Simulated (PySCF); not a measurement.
PySCF input file for C2H5FO2Si, SMILES C[Si@H](F)OC=O, r2SCAN/def2-TZVP. Coordinates come from a B3LYP-D3(BJ)/def2-SVP optimisation. The structure was generated by enumeration; whether it is a known compound was not checked. The values are those of a single conformer.

```python
import numpy as np
from pyscf import gto, scf, dft, lo
from pyscf.data import radii
from pyscf.prop.polarizability import rks as pol

mol = gto.M(
    atom='''
    C    -1.64299308   -0.68620379    0.69645555
    Si   -0.53406684    0.55906378   -0.10521785
    F    -1.18576688    1.06437030   -1.50113965
    O     0.92467287   -0.17075750   -0.63657007
    C     1.79161532   -0.68334478    0.23934314
    O     1.62306658   -0.70668833    1.43100379
    H    -1.17463080   -1.05462610    1.62187174
    H    -2.62044481   -0.24257654    0.94387735
    H    -1.81001253   -1.54091812    0.02184163
    H    -0.20934285    1.75543053    0.69980699
    H     2.68961943   -1.08667711   -0.27435291
    ''',
    basis='def2-TZVP',
    charge=0,
    spin=0,
    max_memory=1600,
    verbose=4,
)
mf = dft.RKS(mol, xc='r2scan').density_fit(auxbasis='def2-universal-jkfit')
mf.grids.level = 4
mf.conv_tol = 1e-10
mf.max_cycle = 100
mf.kernel()
mf.analyze()

dm = mf.make_rdm1()
dma, dmb = (dm[0], dm[1]) if dm.ndim == 3 else (dm / 2, dm / 2)
S, Zs, sl = mol.intor('int1e_ovlp'), mol.atom_charges(), mol.aoslice_by_atom()[:, 2:]
def atom_sum(d, blocks=sl):
    return np.array([d[p0:p1].sum() for p0, p1 in blocks])
pop = {'Mulliken': (atom_sum(np.diag(dma @ S)), atom_sum(np.diag(dmb @ S)))}
for name, c in (('lowdin', lo.orth_ao(mol, 'lowdin', pre_orth_ao=None)), ('meta_lowdin', lo.orth_ao(mol, 'meta_lowdin'))):
    c = S @ c
    pop[name] = (atom_sum(np.diag(c.T @ dma @ c)), atom_sum(np.diag(c.T @ dmb @ c)))
orbo = mf.mo_coeff[:, mf.mo_occ > 0]
c = S @ lo.vec_lowdin(lo.iao.iao(mol, orbo), S)
ref = lo.iao.reference_mol(mol).aoslice_by_atom()[:, 2:]
pop['IAO'] = (atom_sum(np.diag(c.T @ dma @ c), ref), atom_sum(np.diag(c.T @ dmb @ c), ref))
for name, (a, b) in pop.items():
    print(name, 'charges', (Zs - a - b).round(4), 'spin', (a - b).round(4))
PS, RS = (dma + dmb) @ S, (dma - dmb) @ S
mayer = np.array([[(PS[a:b, c:d] * PS[c:d, a:b].T + RS[a:b, c:d] * RS[c:d, a:b].T).sum() for c, d in sl] for a, b in sl])
c = S @ lo.orth_ao(mol, 'lowdin', pre_orth_ao=None)
wa, wb = c.T @ dma @ c, c.T @ dmb @ c
wiberg = np.array([[2 * (wa[a:b, e:f]**2 + wb[a:b, e:f]**2).sum() for e, f in sl] for a, b in sl])
for i in range(mol.natm):
    for j in range(i):
        if max(mayer[i, j], wiberg[i, j]) > 0.1:
            print(f'bond order {mol.atom_symbol(j)}{j + 1}-{mol.atom_symbol(i)}{i + 1}: Mayer {mayer[i, j]:.3f}, Wiberg (Lowdin) {wiberg[i, j]:.3f}')
# multipoles about the centre of nuclear charge
Zn = np.array([gto.charge(mol.atom_pure_symbol(i)) for i in range(mol.natm)])
O = Zn @ mol.atom_coords() / Zn.sum()
R = mol.atom_coords() - O
with mol.with_common_orig(O):
    r, rr = mol.intor('int1e_r'), mol.intor('int1e_rr').reshape(3, 3, mol.nao, mol.nao)
dip = (Zs @ R - np.einsum('xij,ij->x', r, dma + dmb)) * 2.541746473
q2 = np.einsum('a,ax,ay->xy', Zs, R, R) - np.einsum('xyij,ij->xy', rr, dma + dmb)
quad = (1.5 * q2 - 0.5 * np.trace(q2) * np.eye(3)) * 1.3450342
print('dipole / D', dip.round(4), 'traceless quadrupole (Buckingham) / D A', quad.round(4))
# charges fitted to the electrostatic potential on shells of 1.4 to 2.0 van der Waals radii
rv = radii.VDW[Zn]
leb = dft.LebedevGrid.MakeAngularGrid(50)[:, :3]
pts = np.vstack([p for s in (1.4, 1.6, 1.8, 2.0) for i in range(mol.natm) for p in [mol.atom_coord(i) + s * rv[i] * leb]
                 for p in [p[(np.linalg.norm(p[:, None] - mol.atom_coords(), axis=2) >= s * rv - 1e-6).all(1)]]])
A = 1 / np.linalg.norm(pts[:, None] - mol.atom_coords(), axis=2)
V = A @ Zs - np.hstack([np.einsum('gij,ij->g', mol.intor('int1e_grids', grids=p), dma + dmb) for p in np.array_split(pts, 40)])
n = mol.natm
esp = np.linalg.solve(np.block([[A.T @ A, np.ones((n, 1))], [np.ones((1, n)), np.zeros((1, 1))]]), np.r_[A.T @ V, mol.charge])[:n]
print('ESP charges', esp.round(4))
p = pol.Polarizability(mf)
p.max_cycle_cphf = 60
try:
    alpha = p.polarizability()
except RuntimeError as err:
    print('polarisability failed:', err)
```

Program output:

```
PySCF version 2.14.0

[INPUT] verbose = 4
[INPUT] num. atoms = 11
[INPUT] num. electrons = 56
[INPUT] charge = 0
[INPUT] spin (= nelec alpha-beta = 2S) = 0
[INPUT] symmetry False subgroup None
[INPUT] Mole.unit = angstrom
[INPUT] Symbol           X                Y                Z      unit          X                Y                Z       unit  Magmom
[INPUT]  1 C     -1.642993080000  -0.686203790000   0.696455550000 AA   -3.104806945756  -1.296737228739   1.316110247433 Bohr   0.0
[INPUT]  2 Si    -0.534066840000   0.559063780000  -0.105217850000 AA   -1.009240059812   1.056477430364  -0.198832919916 Bohr   0.0
[INPUT]  3 F     -1.185766880000   1.064370300000  -1.501139650000 AA   -2.240774650780   2.011368362121  -2.836742813225 Bohr   0.0
[INPUT]  4 O      0.924672870000  -0.170757500000  -0.636570070000 AA    1.747378479116  -0.322684908715  -1.202943091395 Bohr   0.0
[INPUT]  5 C      1.791615320000  -0.683344780000   0.239343140000 AA    3.385662275375  -1.291334482851   0.452292984393 Bohr   0.0
[INPUT]  6 O      1.623066580000  -0.706688330000   1.431003790000 AA    3.067151318134  -1.335447399126   2.704205246315 Bohr   0.0
[INPUT]  7 H     -1.174630800000  -1.054626100000   1.621871740000 AA   -2.219730509479  -1.992954492818   3.064893397772 Bohr   0.0
[INPUT]  8 H     -2.620444810000  -0.242576540000   0.943877350000 AA   -4.951923015438  -0.458403224845   1.783669686680 Bohr   0.0
[INPUT]  9 H     -1.810012530000  -1.540918120000   0.021841630000 AA   -3.420427963731  -2.911913227180   0.041274698814 Bohr   0.0
[INPUT] 10 H     -0.209342850000   1.755430530000   0.699806990000 AA   -0.395600652636   3.317282932400   1.322443551156 Bohr   0.0
[INPUT] 11 H      2.689619430000  -1.086677110000  -0.274352910000 AA    5.082644102009  -2.053522123734  -0.518451861377 Bohr   0.0

nuclear repulsion = 310.808367123811
number of shells = 88
number of NR pGTOs = 333
number of NR cGTOs = 222
basis = def2-TZVP
ecp = {}


[settings echo left out]
init E= -619.554450761214
  HOMO = -0.363063155394749  LUMO = -0.0954914134398308  gap/eV = 7.28100
cycle= 1 E= -618.874693025171  delta_E= 0.68  |g|= 1.15  |ddm|= 2.65
  HOMO = -0.112271933148506  LUMO = 0.0143210432044572  gap/eV = 3.44477
cycle= 2 E= -618.138246741119  delta_E= 0.736  |g|= 2.27  |ddm|= 1.94
  HOMO = -0.282812427598538  LUMO = -0.0408809865728301  gap/eV = 6.58329
cycle= 3 E= -619.058707612372  delta_E= -0.92  |g|= 0.483  |ddm|= 1.54
  HOMO = -0.263896261463122  LUMO = -0.046020103118444  gap/eV = 5.92871
cycle= 4 E= -619.101935518141  delta_E= -0.0432  |g|= 0.138  |ddm|= 0.306
  HOMO = -0.26897412077315  LUMO = -0.0518441483328331  gap/eV = 5.90841
cycle= 5 E= -619.104668384419  delta_E= -0.00273  |g|= 0.0541  |ddm|= 0.0863
  HOMO = -0.267053001399437  LUMO = -0.0494862722387381  gap/eV = 5.92029
cycle= 6 E= -619.10529813061  delta_E= -0.00063  |g|= 0.0102  |ddm|= 0.0351
  HOMO = -0.267061734210591  LUMO = -0.0490590161869235  gap/eV = 5.93216
cycle= 7 E= -619.105321458766  delta_E= -2.33e-05  |g|= 0.00272  |ddm|= 0.00762
  HOMO = -0.267508523302664  LUMO = -0.0493820684033821  gap/eV = 5.93552
cycle= 8 E= -619.105322853078  delta_E= -1.39e-06  |g|= 0.000912  |ddm|= 0.00233
  HOMO = -0.267453941146193  LUMO = -0.0493400685044847  gap/eV = 5.93518
cycle= 9 E= -619.105322975653  delta_E= -1.23e-07  |g|= 0.000354  |ddm|= 0.000671
  HOMO = -0.267452888288915  LUMO = -0.0493307598241088  gap/eV = 5.93541
cycle= 10 E= -619.105322996984  delta_E= -2.13e-08  |g|= 7.92e-05  |ddm|= 0.000212
  HOMO = -0.267458023022581  LUMO = -0.0493382685067019  gap/eV = 5.93534
cycle= 11 E= -619.105322998202  delta_E= -1.22e-09  |g|= 2.18e-05  |ddm|= 6.23e-05
  HOMO = -0.267455220072311  LUMO = -0.0493355991347002  gap/eV = 5.93534
cycle= 12 E= -619.105322998304  delta_E= -1.02e-10  |g|= 2.38e-06  |ddm|= 1.66e-05
  HOMO = -0.26745540796037  LUMO = -0.049335731839399  gap/eV = 5.93534
cycle= 13 E= -619.105322998302  delta_E= 2.05e-12  |g|= 2.33e-06  |ddm|= 4.2e-06
  HOMO = -0.267455259479654  LUMO = -0.0493356467703592  gap/eV = 5.93534
Extra cycle  E= -619.105322998303  delta_E= -4.55e-13  |g|= 4.52e-06  |ddm|= 3.5e-06
converged SCF energy = -619.105322998303
**** SCF Summaries ****
Total Energy =                        -619.105322998302881
Nuclear Repulsion Energy =             310.808367123811365
One-electron Energy =                -1471.879500429502968
Two-electron Energy =                  541.965810307388779
Two-electron Coulomb Energy =          603.189495825364929
DFT Exchange-Correlation Energy =      -61.223685517976186
HOMO-LUMO gap [eV] =                     5.935336979965519
**** MO energy ****
MO #1   energy= -65.8861032399532  occ= 2
MO #2   energy= -24.4822473560348  occ= 2
MO #3   energy= -19.0045719987114  occ= 2
MO #4   energy= -18.9620310020898  occ= 2
MO #5   energy= -10.1803601342519  occ= 2
MO #6   energy= -10.0390227679681  occ= 2
MO #7   energy= -5.25806867706928  occ= 2
MO #8   energy= -3.60157243719501  occ= 2
[...]
pop of  1 Si 3dyz         0.01331
pop of  1 Si 3dz^2        0.00971
pop of  1 Si 3dxz         0.00882
pop of  1 Si 3dx2-y2      0.00965
pop of  1 Si 4dxy         0.00285
pop of  1 Si 4dyz         0.00407
pop of  1 Si 4dz^2        0.00275
pop of  1 Si 4dxz         0.00389
pop of  1 Si 4dx2-y2      0.00276
pop of  1 Si 4f-3         0.00063
pop of  1 Si 4f-2         0.00098
pop of  1 Si 4f-1         0.00070
pop of  1 Si 4f+0         0.00078
pop of  1 Si 4f+1         0.00075
pop of  1 Si 4f+2         0.00077
pop of  1 Si 4f+3         0.00024
pop of  2 F 1s            1.99996
pop of  2 F 2s            1.84669
pop of  2 F 3s            0.00146
pop of  2 F 4s            0.00049
pop of  2 F 5s            0.00004
pop of  2 F 2px           1.90030
pop of  2 F 2py           1.91585
pop of  2 F 2pz           1.81755
pop of  2 F 3px           0.00171
pop of  2 F 3py           0.00229
pop of  2 F 3pz           0.00077
pop of  2 F 4px           0.00051
pop of  2 F 4py           0.00041
pop of  2 F 4pz           0.00105
pop of  2 F 3dxy          0.00060
pop of  2 F 3dyz          0.00202
pop of  2 F 3dz^2         0.00279
pop of  2 F 3dxz          0.00249
pop of  2 F 3dx2-y2       0.00051
pop of  2 F 4dxy          0.00010
pop of  2 F 4dyz          0.00035
pop of  2 F 4dz^2         0.00050
pop of  2 F 4dxz          0.00044
pop of  2 F 4dx2-y2       0.00009
pop of  2 F 4f-3          0.00001
pop of  2 F 4f-2          0.00005
pop of  2 F 4f-1          0.00006
pop of  2 F 4f+0          0.00006
pop of  2 F 4f+1          0.00008
pop of  2 F 4f+2          0.00003
pop of  2 F 4f+3          0.00001
pop of  3 O 1s            1.99995
pop of  3 O 2s            1.62967
pop of  3 O 3s            0.00370
pop of  3 O 4s            0.00117
pop of  3 O 5s            0.00013
pop of  3 O 2px           1.51652
pop of  3 O 2py           1.65928
pop of  3 O 2pz           1.71161
pop of  3 O 3px           0.00417
pop of  3 O 3py           0.00355
pop of  3 O 3pz           0.00349
pop of  3 O 4px           0.00124
pop of  3 O 4py           0.00081
pop of  3 O 4pz           0.00089
pop of  3 O 3dxy          0.00124
pop of  3 O 3dyz          0.00259
pop of  3 O 3dz^2         0.00236
pop of  3 O 3dxz          0.00384
pop of  3 O 3dx2-y2       0.00063
pop of  3 O 4dxy          0.00026
pop of  3 O 4dyz          0.00021
pop of  3 O 4dz^2         0.00025
pop of  3 O 4dxz          0.00036
pop of  3 O 4dx2-y2       0.00017
pop of  3 O 4f-3          0.00027
pop of  3 O 4f-2          0.00029
pop of  3 O 4f-1          0.00005
pop of  3 O 4f+0          0.00009
pop of  3 O 4f+1          0.00012
pop of  3 O 4f+2          0.00014
pop of  3 O 4f+3          0.00023
pop of  4 C 1s            1.99992
pop of  4 C 2s            0.91896
pop of  4 C 3s            0.00925
pop of  4 C 4s            0.00153
pop of  4 C 5s            0.00032
pop of  4 C 2px           0.93564
pop of  4 C 2py           0.81410
pop of  4 C 2pz           0.83842
pop of  4 C 3px           0.00608
pop of  4 C 3py           0.00357
pop of  4 C 3pz           0.02168
pop of  4 C 4px           0.00081
pop of  4 C 4py           0.00037
pop of  4 C 4pz           0.00108
pop of  4 C 3dxy          0.00214
pop of  4 C 3dyz          0.00495
pop of  4 C 3dz^2         0.00311
pop of  4 C 3dxz          0.00593
pop of  4 C 3dx2-y2       0.00210
pop of  4 C 4dxy          0.00008
pop of  4 C 4dyz          0.00022
pop of  4 C 4dz^2         0.00048
pop of  4 C 4dxz          0.00040
pop of  4 C 4dx2-y2       0.00008
pop of  4 C 4f-3          0.00055
pop of  4 C 4f-2          0.00055
pop of  4 C 4f-1          0.00047
pop of  4 C 4f+0          0.00151
pop of  4 C 4f+1          0.00055
pop of  4 C 4f+2          0.00034
pop of  4 C 4f+3          0.00024
pop of  5 O 1s            1.99995
pop of  5 O 2s            1.68783
pop of  5 O 3s            0.00922
pop of  5 O 4s            0.00056
pop of  5 O 5s            0.00007
pop of  5 O 2px           1.72440
pop of  5 O 2py           1.49490
pop of  5 O 2pz           1.49184
pop of  5 O 3px           0.00464
pop of  5 O 3py           0.00231
pop of  5 O 3pz           0.00202
pop of  5 O 4px           0.00031
pop of  5 O 4py           0.00024
pop of  5 O 4pz           0.00013
pop of  5 O 3dxy          0.00007
pop of  5 O 3dyz          0.00317
pop of  5 O 3dz^2         0.00904
pop of  5 O 3dxz          0.00307
pop of  5 O 3dx2-y2       0.00006
pop of  5 O 4dxy          0.00002
pop of  5 O 4dyz          0.00010
pop of  5 O 4dz^2         0.00061
pop of  5 O 4dxz          0.00015
pop of  5 O 4dx2-y2       0.00002
pop of  5 O 4f-3          0.00000
pop of  5 O 4f-2          0.00002
pop of  5 O 4f-1          0.00018
pop of  5 O 4f+0          0.00077
pop of  5 O 4f+1          0.00024
pop of  5 O 4f+2          0.00001
pop of  5 O 4f+3          0.00000
pop of  6 H 1s            0.83509
pop of  6 H 2s            0.00417
pop of  6 H 3s            0.00244
pop of  6 H 2px           0.00021
pop of  6 H 2py           0.00016
pop of  6 H 2pz           0.00047
pop of  7 H 1s            0.84689
pop of  7 H 2s            0.00397
pop of  7 H 3s            0.00220
pop of  7 H 2px           0.00052
pop of  7 H 2py           0.00017
pop of  7 H 2pz           0.00010
pop of  8 H 1s            0.84820
pop of  8 H 2s            0.00427
pop of  8 H 3s            0.00225
pop of  8 H 2px           0.00009
pop of  8 H 2py           0.00043
pop of  8 H 2pz           0.00024
pop of  9 H 1s            1.11133
pop of  9 H 2s            0.00479
pop of  9 H 3s            0.00105
pop of  9 H 2px           0.00049
pop of  9 H 2py           0.00358
pop of  9 H 2pz           0.00151
pop of  10 H 1s           0.88415
pop of  10 H 2s           0.00789
pop of  10 H 3s           0.00339
pop of  10 H 2px          0.00100
pop of  10 H 2py          0.00025
pop of  10 H 2pz          0.00057
 [note: PySCF takes these on meta-Lowdin orbitals]
 ** Mulliken atomic charges  **
charge of    0C =     -0.64611
charge of    1Si =      1.27788
charge of    2F =     -0.49925
charge of    3O =     -0.54928
charge of    4C =      0.42459
charge of    5O =     -0.43595
charge of    6H =      0.15746
charge of    7H =      0.14615
charge of    8H =      0.14452
charge of    9H =     -0.12276
charge of   10H =      0.10276
Dipole moment(X, Y, Z, Debye): -0.50343, -0.63646, -0.05561
Mulliken charges [-0.485   0.6965 -0.3264 -0.3285  0.283  -0.3373  0.1574  0.1372  0.1388
 -0.0346  0.0988] spin [0. 0. 0. 0. 0. 0. 0. 0. 0. 0. 0.]
lowdin charges [-0.4416  0.1594  0.0014  0.1459 -0.4563  0.0926  0.1442  0.1382  0.1397
 -0.037   0.1136] spin [0. 0. 0. 0. 0. 0. 0. 0. 0. 0. 0.]
meta_lowdin charges [-0.6461  1.2779 -0.4993 -0.5493  0.4246 -0.4359  0.1575  0.1461  0.1445
 -0.1228  0.1028] spin [0. 0. 0. 0. 0. 0. 0. 0. 0. 0. 0.]
IAO charges [-0.7908  1.4337 -0.5338 -0.5795  0.412  -0.4467  0.1861  0.1748  0.1732
 -0.1598  0.1311] spin [0. 0. 0. 0. 0. 0. 0. 0. 0. 0. 0.]
bond order C1-Si2: Mayer 1.026, Wiberg (Lowdin) 1.245
bond order Si2-F3: Mayer 1.098, Wiberg (Lowdin) 1.689
bond order Si2-O4: Mayer 0.949, Wiberg (Lowdin) 1.276
bond order Si2-C5: Mayer 0.039, Wiberg (Lowdin) 0.213
bond order O4-C5: Mayer 1.154, Wiberg (Lowdin) 1.802
bond order O4-O6: Mayer 0.053, Wiberg (Lowdin) 0.205
bond order C5-O6: Mayer 1.965, Wiberg (Lowdin) 2.754
bond order C1-H7: Mayer 0.932, Wiberg (Lowdin) 0.886
bond order Si2-H7: Mayer 0.029, Wiberg (Lowdin) 0.104
bond order C1-H8: Mayer 0.940, Wiberg (Lowdin) 0.892
bond order Si2-H8: Mayer 0.028, Wiberg (Lowdin) 0.101
bond order C1-H9: Mayer 0.938, Wiberg (Lowdin) 0.891
bond order Si2-H9: Mayer 0.031, Wiberg (Lowdin) 0.104
bond order Si2-H10: Mayer 0.944, Wiberg (Lowdin) 0.909
bond order C5-H11: Mayer 0.948, Wiberg (Lowdin) 0.883
dipole / D [-0.5034 -0.6365 -0.0556] traceless quadrupole (Buckingham) / D A [[ 6.0069  0.9739 -8.3132]
 [ 0.9739  2.2499  4.567 ]
 [-8.3132  4.567  -8.2567]]
ESP charges [-0.7781  0.9669 -0.3235 -0.4582  0.5227 -0.4805  0.221   0.1921  0.2207
 -0.1396  0.0565]
Isotropic polarizability 52.5970818814
Polarizability anisotropy 8.70862930263
 [note: PySCF takes this from the diagonal elements only, so it depends on the axes; the off-diagonal elements (xy -3.376, xz -0.064, yz -2.304 bohr^3) are left out, and the rotation-invariant anisotropy is larger]
```

The run converged.
